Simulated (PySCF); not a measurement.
## CH8B3N3

CH8B3N3 is a molecule, neutral, singlet. The structure, one conformer, was relaxed in the gas phase by PBE0-D3(BJ)/def2-SVP. No frequency run checks that it is a minimum.

SMILES: CB1NBNBN1

```csv
atom,x (Å),y (Å),z (Å)
N1,-0.273,-1.210,0.118
B2,-1.680,-0.987,0.096
N3,-2.131,0.362,-0.019
B4,-1.228,1.463,-0.105
N5,0.167,1.173,-0.078
B6,0.696,-0.156,0.031
C7,2.251,-0.437,0.022
H8,0.060,-2.162,0.200
H9,-2.463,-1.906,0.172
H10,-3.125,0.543,-0.034
H11,-1.631,2.601,-0.196
H12,0.816,1.946,-0.137
H13,2.623,-0.440,-1.018
H14,2.516,-1.412,0.460
H15,2.819,0.340,0.557
```

Shieldings: GIAO PBE0/pcSseg-1. Shifts are against computed references at the same level: C TMS (σ 184.4 ppm), H TMS (σ 31.27 ppm). Core levels by delta-SCF with SCAN, pcX-2 on the ionised atom and pcseg-1 elsewhere, spin-free X2C; from the vacuum level, for chosen atoms.

(1) Give the NMR and core-level values of the distinct atoms.

(2) By CAM-B3LYP/def2-SVPD (TDDFT singlets, Tamm-Dancoff triplets, ionisation by delta-SCF), where does absorption start, and what does vertical ionisation take?

Answers

(1) 
| atoms | bonded to | σ (ppm) | δ (ppm) | core level (eV) |
| --- | --- | --- | --- | --- |
| N1 | 2 B + 1 H | 120.5 | - | 1s 404.44 |
| B2 | 2 N + 1 H | 73.2 | - | 1s 195.63 |
| N3 | 2 B + 1 H | 122.2 | - | - |
| B4 | 2 N + 1 H | 73.2 | - | - |
| N5 | 2 B + 1 H | 121.6 | - | 1s 404.43 |
| B6 | 1 C + 2 N | 68.3 | - | 1s 195.64 |
| C7 | 1 B + 3 H | 182.2 | 2.3 | 1s 290.00 |
| H8 | 1 N | 25.97 | 5.30 | - |
| H9 | 1 B | 26.55 | 4.72 | - |
| H10 | 1 N | 25.77 | 5.50 | - |
| H11 | 1 B | 26.55 | 4.72 | - |
| H12 | 1 N | 26.03 | 5.24 | - |
| H13 H14 H15 | 1 C | 30.87 | 0.39 | - |

Values are those of this one static structure, with the three H of a rotating XH3 group averaged; atoms that internal rotation interchanges would show their mean in an NMR spectrum.

The core-hole states of B2, B6 are spin-contaminated (⟨S²⟩ 0.81, 0.80 against 0.75 for a pure doublet), so those values and differences from them are less sure.

(2) The lowest singlet lies at 6.97 eV (f 0.005), the strongest of the first 6 at 8.02 eV (f 0.077), the lowest triplet at 6.57 eV; vertical ionisation takes 10.08 eV.
